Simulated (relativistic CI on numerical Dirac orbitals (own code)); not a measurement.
What each ingredient does to the levels of Cf60+

Base calculation: Dirac-Coulomb-Breit CI, orbitals from a KLI potential per configuration, model QED (radiative potential, 1s self-energy scaled to tabulated hydrogen-like ionisation energies), unscaled Slater integrals.

CI space (outside the closed core [Ar] 3d10): 4s2 4p6 4d2, 4s2 4p6 4d 4f, 4s2 4p5 4d3, 4s2 4p5 4d2 4f, 4s 4p6 4d3, 4s 4p6 4d2 4f, 4s2 4p6 4f 5s, 4s2 4p6 4d 5s, 4s2 4p6 4d 5p, 4s2 4p6 4d 5d, 4s2 4p5 4d2 5s, 4s2 4p6 4d 5f, 4s2 4p6 4d 5g, 4s2 4p6 5s 5p, 4s 4p6 4d2 5s, 4s2 4p6 4d 6s, 4s2 4p6 4d 6d, 4s2 4p6 4d 6g, 4s2 4p6 4f2, 4s2 4p5 4f3, 4s 4p6 4f3, 4p6 4d4, 4p5 4d5, 4p5 4d4 4f, 4s2 4p6 4f 5p, 4s2 4p5 4f2 5p, 4s 4p6 4f2 5p, 4s2 4p6 5s2, 4s2 4p5 4f 5s2, 4s 4p6 4f 5s2, 4s2 4p6 5p2, 4s2 4p5 4f 5p2, 4s 4p6 4f 5p2, 4p6 4d3 5s, 4p5 4d4 5s, 4p5 4d3 4f 5s, 4s 4p6 4d 5s2, 4s 4p5 4d 4f 5s2, 4p6 4d 4f 5s2. Double excitations out of closed p, d and f shells are left out; levels of such configurations are missing from the list, as are those of other unlisted configurations, and high levels can miss mixing partners. These lack a partner that the ground configuration has and come out too high: 4s2 4p5 4d2 5s, 4s 4p6 4d2 5s.

Variants: (1) Breit term removed; (2) one mean potential for all configurations. Shifts of the energy above 4s2 4p6 4d2 3F_2, in eV, for the lowest level and the first level of each name with at least 55 % of one term (blank where a level changes its place among those of its configuration and J or its character, or is not in the variant):

| Level | Base | Δ(1) | Δ(2) |
| --- | --- | --- | --- |
| 4s2 4p6 4d2 3F_2 | 0.000 | 0.000 | 0.000 |
| 4s2 4p6 4d2 3P_0 | 13.902 | -0.230 | +0.001 |
| 4s2 4p6 4d2 3F_3 | 80.560 | +1.418 | +0.002 |
| 4s2 4p6 4d2 3P_1 | 88.915 | +1.164 | +0.003 |
| 4s2 4p6 4d2 1G_4 | 88.990 | +1.640 | +0.002 |
| 4s2 4p6 4d2 3F_4 | 165.904 | +2.879 | +0.004 |
| 4s2 4p6 4d2 1S_0 | 185.340 | +2.400 | +0.006 |
| 4s2 4p6 4d 4f 3H°_4 | 376.876 | +2.412 | -0.283 |
| 4s2 4p5 4d3 3P°_1 | 418.619 | +3.570 | -0.127 |
| 4s2 4p5 4d3 3I°_7 | 419.379 | +4.526 | -0.125 |

At this charge energies of transitions that change n are usually good to better than 1 %, and those within a shell (Δn = 0) to a few per cent.

Ionisation energy from the two ground configurations alone: base 3915.83 eV; Breit term removed 3919.65 eV. The NIST ASD value (theoretical) is 3915 eV.

LS names give the leading component of a level, which can be under half, so a name can repeat, a term be missing and a line seem to break the LS rules.

Cost: 3 timed runs behind this needed 13 to 15 s of wall time each, on one thread of Arm Neoverse V2. The hosts were shared, so the times are rough.
